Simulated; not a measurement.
Es1.5+, 97.5 electrons, occupied as [Rn] 5f10.5 7s1 (fractional occupations, a model configuration).

Method: Dirac Kohn-Sham, PBEsol, spin-unpolarised, spherical densities, point nucleus; open shells are shared between the two j in proportion to 2j + 1; computed with a radial shooting solver on a logarithmic mesh with Libxc functionals.

Energy parts (Ry):
part                        energy
total                  -67997.0502
kinetic                 87504.9157
electron-nucleus      -179407.0717
Hartree                 24989.3326
exchange-correlation    -1084.2269

Orbitals (lengths in bohr, moments of r in powers of bohr; r(max) is where P^2 peaks):
[
 {"orbital": "1s1/2", "occ.": "2", "eigenvalue (Ry)": "-10212.07", "r(max)": "0.007035", "<r>": "0.01217"},
 {"orbital": "2s1/2", "occ.": "2", "eigenvalue (Ry)": "-1963.063", "r(max)": "0.04316", "<r>": "0.05022"},
 {"orbital": "2p1/2", "occ.": "2", "eigenvalue (Ry)": "-1896.305", "r(max)": "0.03012", "<r>": "0.04024"},
 {"orbital": "2p3/2", "occ.": "4", "eigenvalue (Ry)": "-1488.032", "r(max)": "0.04003", "<r>": "0.05149"},
 {"orbital": "3s1/2", "occ.": "2", "eigenvalue (Ry)": "-507.4724", "r(max)": "0.1225", "<r>": "0.1313"},
 {"orbital": "3p1/2", "occ.": "2", "eigenvalue (Ry)": "-477.3235", "r(max)": "0.1129", "<r>": "0.1229"},
 {"orbital": "3p3/2", "occ.": "4", "eigenvalue (Ry)": "-381.4354", "r(max)": "0.1324", "<r>": "0.1430"},
 {"orbital": "3d3/2", "occ.": "4", "eigenvalue (Ry)": "-335.5037", "r(max)": "0.1011", "<r>": "0.1227"},
 {"orbital": "3d5/2", "occ.": "6", "eigenvalue (Ry)": "-316.9671", "r(max)": "0.1062", "<r>": "0.1285"},
 {"orbital": "4s1/2", "occ.": "2", "eigenvalue (Ry)": "-135.2876", "r(max)": "0.2716", "<r>": "0.2836"},
 {"orbital": "4p1/2", "occ.": "2", "eigenvalue (Ry)": "-121.4594", "r(max)": "0.2670", "<r>": "0.2808"},
 {"orbital": "4p3/2", "occ.": "4", "eigenvalue (Ry)": "-95.54072", "r(max)": "0.3040", "<r>": "0.3194"},
 {"orbital": "4d3/2", "occ.": "4", "eigenvalue (Ry)": "-74.11354", "r(max)": "0.2907", "<r>": "0.3133"},
 {"orbital": "4d5/2", "occ.": "6", "eigenvalue (Ry)": "-69.49511", "r(max)": "0.3009", "<r>": "0.3244"},
 {"orbital": "4f5/2", "occ.": "6", "eigenvalue (Ry)": "-41.25185", "r(max)": "0.2515", "<r>": "0.3076"},
 {"orbital": "4f7/2", "occ.": "8", "eigenvalue (Ry)": "-39.97727", "r(max)": "0.2559", "<r>": "0.3129"},
 {"orbital": "5s1/2", "occ.": "2", "eigenvalue (Ry)": "-31.69581", "r(max)": "0.5536", "<r>": "0.5777"},
 {"orbital": "5p1/2", "occ.": "2", "eigenvalue (Ry)": "-26.04574", "r(max)": "0.5657", "<r>": "0.5960"},
 {"orbital": "5p3/2", "occ.": "4", "eigenvalue (Ry)": "-19.37762", "r(max)": "0.6396", "<r>": "0.6773"},
 {"orbital": "5d3/2", "occ.": "4", "eigenvalue (Ry)": "-11.21315", "r(max)": "0.6783", "<r>": "0.7422"},
 {"orbital": "5d5/2", "occ.": "6", "eigenvalue (Ry)": "-10.22563", "r(max)": "0.7015", "<r>": "0.7701"},
 {"orbital": "6s1/2", "occ.": "2", "eigenvalue (Ry)": "-5.22448", "r(max)": "1.162", "<r>": "1.272"},
 {"orbital": "6p1/2", "occ.": "2", "eigenvalue (Ry)": "-3.54822", "r(max)": "1.259", "<r>": "1.417"},
 {"orbital": "6p3/2", "occ.": "4", "eigenvalue (Ry)": "-2.50280", "r(max)": "1.474", "<r>": "1.684"},
 {"orbital": "5f5/2", "occ.": "4.5", "eigenvalue (Ry)": "-1.37808", "r(max)": "0.8377", "<r>": "1.108"},
 {"orbital": "5f7/2", "occ.": "6", "eigenvalue (Ry)": "-1.24263", "r(max)": "0.8554", "<r>": "1.147"},
 {"orbital": "7s1/2", "occ.": "1", "eigenvalue (Ry)": "-0.97461", "r(max)": "2.925", "<r>": "3.303"}
]

The highest occupied level is 7s1/2 at -13.260 eV. Summed over all electrons, <r^2> = 63.75 bohr^2, which gives a Langevin (diamagnetic) susceptibility term of -50.5 x 10^-6 cm^3/mol.

Run time: the calculation behind this took 0.21 s (wall time) on one thread (processor not recorded).
